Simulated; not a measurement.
`CCOB(F)Cl`, relaxed with RKS PBE-D4/def2-SVP in the Gaussian-basis code of the program from a rough embedded geometry. The force threshold is 0.03 eV/Å; the program also tests the step.

Charge 0, multiplicity 1.

Start:

```xyz
11

C     0.259   -0.139   -1.719
C     0.265   -0.248   -0.159
O    -0.595    0.749    0.425
B    -0.488    0.516    1.889
F     0.427    1.328    2.657
Cl   -1.781   -0.504    2.751
H     0.599    0.891   -1.960
H    -0.770   -0.274   -2.029
H     0.871   -0.893   -2.124
H    -0.088   -1.304    0.092
H     1.301   -0.121    0.177
```

```json
{"step": "1", "energy (eV)": "-20097.9694", "largest force (eV/Å)": "3.796", "largest move (Å)": "0.000"}
{"step": "2", "energy (eV)": "-20098.4777", "largest force (eV/Å)": "2.772", "largest move (Å)": "0.198"}
{"step": "3", "energy (eV)": "-20098.6661", "largest force (eV/Å)": "2.435", "largest move (Å)": "0.150"}
{"step": "4", "energy (eV)": "-20098.9019", "largest force (eV/Å)": "0.526", "largest move (Å)": "0.200"}
{"step": "5 (rejected)", "energy (eV)": "-20098.8962", "largest force (eV/Å)": "1.048", "largest move (Å)": "0.173"}
{"step": "6", "energy (eV)": "-20098.9448", "largest force (eV/Å)": "0.271", "largest move (Å)": "0.085"}
{"step": "7", "energy (eV)": "-20098.9870", "largest force (eV/Å)": "0.346", "largest move (Å)": "0.100"}
{"step": "8", "energy (eV)": "-20099.0413", "largest force (eV/Å)": "0.617", "largest move (Å)": "0.143"}
{"step": "9", "energy (eV)": "-20099.1276", "largest force (eV/Å)": "0.835", "largest move (Å)": "0.195"}
{"step": "10", "energy (eV)": "-20099.1946", "largest force (eV/Å)": "0.809", "largest move (Å)": "0.193"}
{"step": "11", "energy (eV)": "-20099.2710", "largest force (eV/Å)": "0.372", "largest move (Å)": "0.200"}
{"step": "13", "energy (eV)": "-20099.2911", "largest force (eV/Å)": "0.071", "largest move (Å)": "0.098"}
{"step": "15", "energy (eV)": "-20099.2942", "largest force (eV/Å)": "0.029", "largest move (Å)": "0.064"}
{"step": "17", "energy (eV)": "-20099.2960", "largest force (eV/Å)": "0.055", "largest move (Å)": "0.022"}
{"step": "19", "energy (eV)": "-20099.2996", "largest force (eV/Å)": "0.226", "largest move (Å)": "0.196"}
{"step": "21", "energy (eV)": "-20099.3048", "largest force (eV/Å)": "0.048", "largest move (Å)": "0.087"}
{"step": "23", "energy (eV)": "-20099.3105", "largest force (eV/Å)": "0.143", "largest move (Å)": "0.147"}
{"step": "25", "energy (eV)": "-20099.3147", "largest force (eV/Å)": "0.040", "largest move (Å)": "0.056"}
{"step": "27", "energy (eV)": "-20099.3153", "largest force (eV/Å)": "0.014", "largest move (Å)": "0.039"}
{"step": "29 (rejected)", "energy (eV)": "-20099.3153", "largest force (eV/Å)": "0.053", "largest move (Å)": "0.029"}
{"step": "30", "energy (eV)": "-20099.3155", "largest force (eV/Å)": "0.009", "largest move (Å)": "0.014"}
```

End:

```xyz
11

C     0.045   -0.087   -1.432
C     0.689   -0.466   -0.109
O     0.533    0.580    0.858
B    -0.520    0.702    1.687
F    -0.567    1.750    2.507
Cl   -1.856   -0.473    1.753
H     0.455    0.870   -1.811
H    -1.053    0.019   -1.319
H     0.237   -0.872   -2.191
H     0.254   -1.410    0.285
H     1.782   -0.614   -0.227
```

Run time 68 s (4 threads of a server CPU on a shared host); peak host memory 0.21 GiB.
